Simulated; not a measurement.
Coupled-cluster diagnostics for Al(SMe2)H3 (C₂H₉AlS).

Geometry of the singlet (r2SCAN-D4/def2-SVP):

```xyz
13

Al    0.839    0.112    1.856
S     0.635    0.468   -0.578
C    -1.035    1.171   -0.663
C     0.313   -1.231   -1.127
H    -1.723    0.587   -0.034
H    -1.375    1.191   -1.709
H    -0.966    2.197   -0.278
H    -0.438   -1.702   -0.476
H    -0.019   -1.224   -2.175
H     1.264   -1.775   -1.044
H     0.859    1.641    2.334
H     2.193   -0.742    1.873
H    -0.545   -0.694    2.020
```

Correlated methods freeze 12 core orbitals.

Q: Estimate the CCSD(T) correlation energy, the shares of MP2 and (T), T1 and the reference's ⟨S²⟩ for: charge 0, singlet, own geometry in def2-TZVP; charge 1, doublet, vertical in def2-TZVP; and the rough time on 4 threads of Arm Neoverse V1 on a shared host.

A: 
| state | basis | correlation (eV) | MP2 share (%) | (T) share (%) | T1 | ⟨S²⟩ (pure) | wall time |
| --- | --- | --- | --- | --- | --- | --- | --- |
| charge 0, singlet, own geometry | def2-TZVP | -19.287 | 86.7 | 3.6 | 0.010 | 0.00 (0.00) | 35 s |
| charge 1, doublet, vertical | def2-TZVP | -18.619 | 86.4 | 3.9 | 0.023 | 0.77 (0.75) | 10 min |
Customary marks for T1 are 0.02 (closed shells), 0.045 (open shells) and about 0.05 (3d metals). T1 exceeds 0.02 in 1 of 2 rows and 0.045 in 0; the higher it lies, the less the single-reference result can be trusted.
